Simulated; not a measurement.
Pa3+, configuration [Rn] 5f1.5 7p0.5 (fractional occupations, a model configuration). Method: Dirac Kohn-Sham, BLYP, spin-unpolarised, spherical densities, point nucleus; open shells fill j = l - 1/2 first; computed with a radial shooting solver on a logarithmic mesh with Libxc functionals.

X-ray form factor f0, the Fourier transform of the density (f0(0) = 88):

sin(theta)/lambda (1/angstrom),f0 (electrons)
0.05,86.966
0.1,84.202
0.15,80.406
0.2,76.179
0.25,71.917
0.3,67.864
0.4,60.743
0.5,54.817
0.6,49.721
0.8,41.342
1,34.934
1.25,28.766
1.5,23.910
2,17.449

Timing: the calculation behind this took 0.21 s on one thread of Arm Neoverse V2. The host was shared with other jobs, which can slow a run.
